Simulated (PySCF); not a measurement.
The PySCF input:
```python
from pyscf import gto, scf, dft

mol = gto.M(
    atom='''
Cl    2.49847408   -0.10345395   -0.02546910
B     0.96574237   -0.36792660   -0.02108770
B    -0.64549359   -0.30433388   -0.00477006
Cl   -0.54010773    1.47254949    0.05522401
Cl   -2.05255717   -1.17137187   -0.02214968
''',
    basis='6-31g*',
    charge=1,
    verbose=4,
)

mf = dft.RKS(mol)
mf.xc = 'pbe'
mf.grids.atom_grid = (99, 590)
mf.grids.prune = None
mf.kernel()
```

Problem. What does this run give for the HOMO-LUMO gap, total energy, number of basis functions, Mulliken (on the basis functions themselves) charges in atom order, nuclear repulsion energy?

Solution. 
The HOMO-LUMO gap is 3.03 eV. The total energy comes out as -1429.353240 Ha, the number of basis functions is 82 and the Mulliken (on the basis functions themselves) charges in atom order is Cl1 0.33, B2 0.38, B3 -0.09, Cl4 0.17, Cl5 0.21. The nuclear repulsion energy is 264.7486 Eh.
